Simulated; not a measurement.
BC₄. The state is a doublet with charge 0. Geometry r2SCAN-D4/def2-SVP.

```xyz
5

B    -0.418    1.024   -0.093
C     0.200    0.419   -1.375
C    -0.711   -0.225    0.841
C     0.468   -0.831    1.001
C     0.460   -0.387   -0.373
```

LC-ωPBE has ω = 0.4 bohr⁻¹. At BHLYP-D4/def2-TZVP, LC-ωPBE/def2-TZVP the charge 0 doublet is spin-contaminated (final ⟨S²⟩ up to 0.86, 0.75 for a pure state). Another isomer (doublet) lies 1.23 eV lower at PBE0-D4/def2-TZVP; other spin states weren't run for this one.

Q: Estimate the α-spin orbital energies around the gap (eV) with PBE-D4/def2-TZVP, r2SCAN-D4/def2-TZVP, PBE0-D4/def2-TZVP, BHLYP-D4/def2-TZVP, LC-ωPBE/def2-TZVP.

A: 
```
orbital  PBE-D4/def2-TZVP  r2SCAN-D4/def2-TZVP  PBE0-D4/def2-TZVP  BHLYP-D4/def2-TZVP  LC-ωPBE/def2-TZVP
 HOMO−5            -11.75               -12.21             -13.38              -14.77             -16.58
 HOMO−4            -10.66               -11.02             -12.07              -13.27             -14.97
 HOMO−3             -9.75               -10.16             -11.26              -12.62             -14.31
 HOMO−2             -7.64                -7.92              -8.90              -10.11             -11.64
 HOMO−1             -7.44                -7.66              -8.56               -9.50             -11.17
   HOMO             -6.23                -6.64              -7.50               -8.62             -10.24
   LUMO             -4.87                -4.77              -3.97               -2.84              -1.71
 LUMO+1             -3.04                -2.81              -2.04               -0.86               0.29
 LUMO+2             -2.50                -2.29              -1.56               -0.48               0.70
 LUMO+3             -1.31                -1.01              -0.23                0.93               2.10
 LUMO+4             -0.13                 0.38               0.90                1.87               3.11
 LUMO+5              1.50                 2.37               2.18                2.74               3.97
 β HOMO             -7.26                -7.44              -8.33               -9.23             -10.94
 β LUMO             -4.81                -4.62              -3.90               -2.89              -1.63
```

Wall time of the runs with 5 atoms in the input: PBE-D4/def2-TZVP single point, 1.8 s; PBE0-D4/def2-TZVP single point, 2 s; r2SCAN-D4/def2-TZVP single point, 2.9 s; LC-wPBE/def2-TZVP single point, 3.8 s; BHLYP-D4/def2-TZVP single point, 4 s. They ran on 4 threads of Intel Xeon Platinum 8259CL. Launch command: `dft run in.yaml --threads 4 --pin off --events-out ev --progress --plain --max-ram 3916MiB`. The times give a sense of scale, and aren't a controlled comparison. The hosts were shared, and the program was a development build.
